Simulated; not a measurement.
Kr III, 34 electrons, occupied as [Ar] 3d9.5 4s2 4p4 5s0.5 (fractional occupations, a model configuration). Calculated with a radial shooting solver on a logarithmic mesh with Libxc functionals: Dirac Kohn-Sham, exchange-only LDA, spin-unpolarised, spherical densities, point nucleus; open shells fill j = l - 1/2 first.

Normalised radial functions P(r) = r R(r) (large component), r in bohr:

| r | 3d5/2 | 4p3/2 | 5s1/2 |
|---|---|---|---|
| 0.002482 | 0.0000 | 0.0011 | 0.0208 |
| 0.00331 | 0.0000 | 0.0019 | 0.0266 |
| 0.00438 | 0.0001 | 0.0033 | 0.0334 |
| 0.005842 | 0.0002 | 0.0057 | 0.0417 |
| 0.007791 | 0.0004 | 0.0097 | 0.0510 |
| 0.01039 | 0.0008 | 0.0165 | 0.0606 |
| 0.01386 | 0.0019 | 0.0274 | 0.0690 |
| 0.01849 | 0.0042 | 0.0445 | 0.0740 |
| 0.02466 | 0.0092 | 0.0705 | 0.0718 |
| 0.03289 | 0.0199 | 0.1074 | 0.0581 |
| 0.04351 | 0.0409 | 0.1540 | 0.0297 |
| 0.05803 | 0.0828 | 0.2078 | -0.0156 |
| 0.0774 | 0.1598 | 0.2529 | -0.0704 |
| 0.1032 | 0.2909 | 0.2619 | -0.1153 |
| 0.1377 | 0.4921 | 0.1995 | -0.1206 |
| 0.1837 | 0.7611 | 0.0432 | -0.0607 |
| 0.2449 | 1.0551 | -0.1822 | 0.0569 |
| 0.3267 | 1.2839 | -0.3793 | 0.1703 |
| 0.4323 | 1.3438 | -0.4111 | 0.1864 |
| 0.5765 | 1.1905 | -0.1947 | 0.0549 |
| 0.769 | 0.8710 | 0.2195 | -0.1669 |
| 1.026 | 0.5092 | 0.6408 | -0.3195 |
| 1.368 | 0.2263 | 0.8544 | -0.2496 |
| 1.824 | 0.0710 | 0.7708 | 0.0553 |
| 2.433 | 0.0142 | 0.4930 | 0.4205 |
| 3.246 | 0.0016 | 0.2172 | 0.6060 |
| 4.294 | 0.0001 | 0.0638 | 0.5182 |
| 5.727 | 0.0000 | 0.0103 | 0.2744 |
| 7.639 | 0.0000 | 0.0008 | 0.0834 |
| 10.19 | 0.0000 | 0.0000 | 0.0128 |

3d5/2: eigenvalue -114.78 eV, 0 radial nodes, <r> = 0.549 bohr, 90 % of the charge inside 0.896 bohr. 4p3/2: eigenvalue -32.855 eV, 2 radial nodes at r = 0.195, 0.667 bohr, <r> = 1.69 bohr, 90 % of the charge inside 2.52 bohr. 5s1/2: eigenvalue -13.275 eV, 4 radial nodes at r = 0.0531, 0.215, 0.622, 1.75 bohr, <r> = 3.71 bohr, 90 % of the charge inside 5.32 bohr.

The calculation behind this needed 0.14 s of wall time on one thread (processor not recorded).
